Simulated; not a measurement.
All-electron atom: He+ in 2p1 (not the ground configuration).

Method: scalar-relativistic Kohn-Sham, LDA (Slater exchange, VWN5 correlation), spin-polarised, spherical densities, finite nucleus; open shells are filled with parallel spins first; Gaussian nuclear charge, rms radius 1.6755 fm; computed with a radial shooting solver on a logarithmic mesh with Libxc functionals.

Energy parts (eV):
| part | energy |
|---|---|
| total | -13.375 |
| kinetic | 13.136 |
| electron-nucleus | -26.738 |
| Hartree | 4.860 |
| exchange-correlation | -4.633 |

Orbitals (lengths in bohr, moments of r in powers of bohr):
orbital  occ.  eigenvalue (eV)  <r^2>  <r^4>
2p up       1          -9.9795  7.760  112.7

The highest occupied level is 2p up at -9.980 eV. The electron density at the nucleus is 2.049e-13 e/bohr^3 (large components only). The density falls to 0.001 e/bohr^3 at r = 3.64 bohr. Spin moment in Bohr magnetons: 1. Summed over all electrons, <r^2> = 7.760 bohr^2, which gives a Langevin (diamagnetic) susceptibility term of -6.15 x 10^-6 cm^3/mol.

Timing: the run behind this took 0.02 s on one thread of Arm Neoverse V2. The host was shared with other jobs, which can slow a run.
